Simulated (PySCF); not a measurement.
Match the calculated data to a structure.

All candidates are C5H13NSi.

| technique | computed result |
| --- | --- |
| UV, strongest line | among the 8 lowest singlet transitions: S8 at 7.18 eV (173 nm, f = 0.042) [TDDFT B3LYP/def2-SVPD] |
| UV, first state | lowest singlet excitation: 5.64 eV (220 nm, f = 0.016) [TDDFT B3LYP/def2-SVPD] |
| Rotational structure | rotational constants A, B, C: 5.399, 1.078, 1.046 GHz [GFN2-xTB] |
| Polarisability | 93.8 au [B3LYP/def2-SVPD] |
| Triplet | lowest triplet excitation (Tamm–Dancoff): 5.40 eV [TDA B3LYP/def2-SVPD] |
| 13C NMR | chemical shifts (computed TMS as zero) by class: 33.1 (1 C), 30.8 (2 C), 29.5 (1 C), 24.1 (1 C) ppm [GIAO PBE0/pcSseg-1] |
| NMR, other nuclei | isotropic shieldings of nuclei other than C and H, by class: 232 (1 N), 367 (1 Si) ppm [GIAO PBE0/pcSseg-1] |

Electronic properties: PySCF, gas phase, density fitting. Levels stand in brackets. Isolated species at its GFN2-xTB geometry (one conformer only). NMR classes are plain means over equivalent atoms (diastereotopic ones count apart unless rotation or inversion swaps them), as if these changed places fast.

Question: Which candidate is it?
A. `CCN1CCC[SiH2]1`
B. `CN[Si@H]1C[C@@H](C)C1`
C. `C=N[SiH2]C(C)(C)C`
D. `CCC[C@@H]1C[Si@H]1N`

Answer: B. It is `CN[Si@H]1C[C@@H](C)C1`. Numbering: `[CH3:1][NH:2][Si@H:3]1[CH2:4][C@@H:5]([CH3:6])[CH2:7]1`. Its formula, C5H13NSi, gives 1 degree of unsaturation: 1 ring and 0 π bonds in the structure found. 5 carbons fall into 4 classes; from least to most shielded: N-methyl carbon [C1] (33.1 ppm), ring sp3 carbon bound to silicon [C4/C7] (30.8 ppm, 2 C, up to 5.2 ppm apart in this geometry), methyl carbon [C6] (29.5 ppm), four-membered-ring carbon [C5] (24.1 ppm). The other shieldings belong to: 232 ppm, silicon-bound nitrogen [N2]; 367 ppm, SiH silicon [Si3]. The optimised geometry has point group C1 and is an asymmetric top.

The others, at the same levels:
- `C=N[SiH2]C(C)(C)C` fails: it has 3 carbon classes against 4; its computed 13C shifts are 172.0 (1 C), 28.5 (3 C), 21.5 (1 C) ppm, rotational constant A is 3.455 GHz (against 5.399 GHz) and smallest rotational constant is 1.284 GHz (against 1.046 GHz).
- `CCC[C@@H]1C[Si@H]1N` fails: it has 5 carbon classes against 4; its computed 13C shifts are 39.4 (1 C), 30.6 (1 C), 21.2 (1 C), 17.1 (1 C), 4.7 (1 C) ppm, rotational constant A is 4.739 GHz (against 5.399 GHz) and smallest rotational constant is 0.856 GHz (against 1.046 GHz).
- `CCN1CCC[SiH2]1` fails: it has 5 carbon classes against 4; its computed 13C shifts are 56.3 (1 C), 46.8 (1 C), 29.5 (1 C), 15.2 (1 C), 12.4 (1 C) ppm, rotational constant A is 3.647 GHz (against 5.399 GHz) and smallest rotational constant is 1.289 GHz (against 1.046 GHz).

Each candidate is one conformer, not necessarily the lowest. Dipoles, sizes and rotational constants follow the conformer. The torsions of the flexible species, by atom-mapped SMILES:
- `[CH3:1][NH:2][Si@H:3]1[CH2:4][C@@H:5]([CH3:6])[CH2:7]1`: C1–N2–Si3–C4 176°
- `[CH2:1]=[N:2][SiH2:3][C:4]([CH3:5])([CH3:6])[CH3:7]`: C1–N2–Si3–C4 -117°, N2–Si3–C4–C5 -49°
- `[CH3:1][CH2:2][CH2:3][C@@H:4]1[CH2:5][Si@H:6]1[NH2:7]`: C1–C2–C3–C4 -179°, C2–C3–C4–C5 164°, H–N7–Si6–C5 149°, H–N7–Si6–C5 13°

The conformers of `CCN1CCC[SiH2]1` aren't listed.

Wall times with 20 atoms in the input: PBE0/pcSseg-1 NMR shielding (4 runs), 29 s to 1.8 min each; TDDFT B3LYP/def2-SVPD, 55 s; TDDFT PBE0/def2-SVPD (2 runs), 41 s to 1.8 min each. They ran on one thread of Arm Neoverse V2 or Intel Xeon at 2.5 GHz (where recorded). This isn't a like-for-like benchmark. Some hosts were shared, so the times are rough.
